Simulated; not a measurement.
`BOC(F)Cl` and `FCC(F)Cl` differ in one atom or group.

PBE0-D4/def2-TZVP geometries, multiplicity 1. Each molecule was computed in one conformer, which needn't be the lowest.

```tsv
property	`BOC(F)Cl`
HOMO energy (ωB97M-V/def2-TZVPP) / eV	-11.66
LUMO energy (PBE/def2-TZVPP) / eV	-2.23
HOMO energy (PBE/def2-TZVPP) / eV	-7.86
size of the dipole moment (PBE/def2-TZVPP) / D	1.52
size of the dipole moment (B3LYP/def2-TZVPP) / D	1.74
HOMO–LUMO gap (ωB97M-V/def2-TZVPP) / eV	12.37
```

(1) Give the same properties after the change, and the shifts. (Best estimate.)

Answers

(1) Computed: 
```tsv
property	`FCC(F)Cl`	shift
HOMO energy (ωB97M-V/def2-TZVPP) / eV	-11.44	0.22
LUMO energy (PBE/def2-TZVPP) / eV	-0.80	1.43
HOMO energy (PBE/def2-TZVPP) / eV	-7.59	0.27
size of the dipole moment (PBE/def2-TZVPP) / D	1.33	-0.19
size of the dipole moment (B3LYP/def2-TZVPP) / D	1.49	-0.25
HOMO–LUMO gap (ωB97M-V/def2-TZVPP) / eV	13.89	1.52
```

With PBE0 the HOMO rises by 0.21 eV and the LUMO rises by 1.56 eV, so the gap widens by about 1.35 eV. PBE moves the HOMO by 0.27 eV and ωB97M-V by 0.22 eV. Dipoles are sizes alone; their direction can turn.

B3LYP here is the variant with VWN-RPA as its local correlation; programs differ in this.

Positive LUMOs are unbound, so they and the gaps depend on the basis.

Wall-clock times of runs on species here (8 atoms): PBE0-D4/def2-TZVPP single point (2 runs), 3.5 to 4 s each; B97M-V/def2-TZVPP single point (2 runs), 13 to 14 s each; PBE0-D4/def2-TZVP relaxation (2 runs), 28 to 54 s each; PBE0-D4/def2-TZVP vibrational analysis (2 runs), 2.2 to 2.7 min each. They ran on 2 threads of Arm Neoverse V1 (where recorded). Some hosts were shared with other jobs. The program was a development build.
